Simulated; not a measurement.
Si₂N₄⁻. The state is a doublet with charge -1. Geometry r2SCAN-D4/def2-SVP, that of the neutral singlet.

Cartesian coordinates in Å:
```
Si 0.9277 0.5609 1.5299
Si -0.5747 1.3224 -1.1987
N 0.2519 1.3444 0.2364
N 0.3580 -1.3010 0.8182
N -0.2217 -1.1828 -0.2080
N -0.7412 -0.7439 -1.1778
```

At PBE-D4/def2-TZVPD, r2SCAN-D4/def2-TZVPD, PBE0-D4/def2-TZVPD the highest occupied level of the charge -1 doublet lies above zero (up to 1.37 eV). By energy differences its removal costs 1.01 eV (vertical, to the charge 0 singlet, at PBE-D4/def2-TZVPD); a positive level beside a positive removal energy at the same level points to self-interaction error. The structure comes from a short search, and lower isomers may exist.

(1) Estimate the α-spin orbital energies around the gap (eV) with PBE-D4/def2-TZVPD, r2SCAN-D4/def2-TZVPD, PBE0-D4/def2-TZVPD.

Answers

(1) 
| orbital | PBE-D4/def2-TZVPD | r2SCAN-D4/def2-TZVPD | PBE0-D4/def2-TZVPD |
| --- | --- | --- | --- |
| HOMO−5 | -2.95 | -3.25 | -4.15 |
| HOMO−4 | -2.67 | -2.93 | -3.82 |
| HOMO−3 | -2.50 | -2.79 | -3.76 |
| HOMO−2 | -2.09 | -2.33 | -3.31 |
| HOMO−1 | -1.26 | -1.47 | -2.29 |
| HOMO | 1.37 | 1.16 | 0.70 |
| LUMO | 1.99 | 2.07 | 2.74 |
| LUMO+1 | 2.14 | 2.18 | 2.81 |
| LUMO+2 | 3.45 | 3.95 | 3.95 |
| LUMO+3 | 3.61 | 4.13 | 4.28 |
| LUMO+4 | 3.79 | 4.14 | 4.43 |
| LUMO+5 | 3.96 | 4.19 | 4.56 |
| β HOMO | -1.02 | -1.20 | -2.00 |
| β LUMO | 2.03 | 2.08 | 2.77 |

Wall time of the runs with 6 atoms in the input: PBE-D4/def2-TZVPD single point, 7.5 s; PBE0-D4/def2-TZVPD single point, 12 s; r2SCAN-D4/def2-TZVPD single point, 15 s. They ran on 2 threads of Arm Neoverse V2. Launch command: `dft run in.yaml --threads 2 --pin off --events-out ev --progress --plain --max-ram 4352MiB`. The times give a sense of scale, and aren't a controlled comparison. The hosts were shared, so the times are rough. The program was a development build.
